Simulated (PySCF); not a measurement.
# SMILES C=Cc1c(C)nnn1C, C₆H₉N₃

Geometry:
```tsv
atom	x (Å)	y (Å)	z (Å)
C1	-1.367	1.931	0.190
C2	-0.177	1.360	0.344
C3	0.138	-0.009	0.036
C4	-0.581	-1.070	-0.520
C5	-1.979	-1.147	-1.010
N6	0.237	-2.136	-0.575
N7	1.388	-1.823	-0.105
N8	1.368	-0.553	0.271
C9	2.533	0.058	0.836
H10	-2.220	1.398	-0.188
H11	-1.522	2.965	0.445
H12	0.647	1.945	0.735
H13	-2.684	-0.970	-0.199
H14	-2.150	-2.141	-1.416
H15	-2.152	-0.407	-1.791
H16	3.311	-0.703	0.869
H17	2.331	0.415	1.847
H18	2.871	0.893	0.218
```

Method used: PySCF 2.14.0, GIAO PBE/pcSseg-1 magnetisability, rotational g tensor and spin-rotation constants, non-relativistic, gas phase. Geometry: GFN2-xTB.

Problem. How diamagnetic is it, and how anisotropic?

Solution. Isotropic -1246 × 10⁻³⁰ J/T², or -75.0 × 10⁻⁶ cm³/mol; principal values -1796, -1006, -936 × 10⁻³⁰ J/T², anisotropy 827 × 10⁻³⁰ J/T² (root of half the summed squared differences of the principal values). The susceptibility is in cgs units.

Problem. Split it along the inertial axes a, b, c into diamagnetic and paramagnetic parts about the centre of mass, with the quadrupole moment.

Solution. 
| axis | χ (10⁻⁶ cm³/mol) | diamagnetic (10⁻⁶ cm³/mol) | paramagnetic (10⁻⁶ cm³/mol) | summed x² of all electrons (Å²) | quadrupole Θ (D Å) |
| --- | --- | --- | --- | --- | --- |
| a | -60.6 | -659.0 | 598.5 | 174.1 | +3.78 |
| b | -56.4 | -801.5 | 745.1 | 140.6 | -0.64 |
| c | -108.1 | -1335.1 | 1226.9 | 14.8 | -3.14 |

Anisotropies 2χaa − χbb − χcc = +43.4 and 2χbb − χaa − χcc = +55.9 × 10⁻⁶ cm³/mol. Θ is traceless in Buckingham's convention.

Problem. And the rotational g tensor?

Solution. 
| axis | rotational constant (GHz) | g | nuclear part | electronic part |
| --- | --- | --- | --- | --- |
| a | 2.2285 | -0.0382 | 0.5884 | -0.6266 |
| b | 1.7824 | -0.0319 | 0.5921 | -0.6239 |
| c | 1.0029 | +0.0072 | 0.5853 | -0.5781 |

Asymmetric top; isotopes 12C, 1H, 14N; no vibrational averaging.

Cost: the PySCF run behind this (18 atoms in its input) needed 73 s of wall time on one thread of Intel Xeon 6975P-C, with a peak memory of 0.69 GiB. The host was shared with other jobs, which can slow a run.
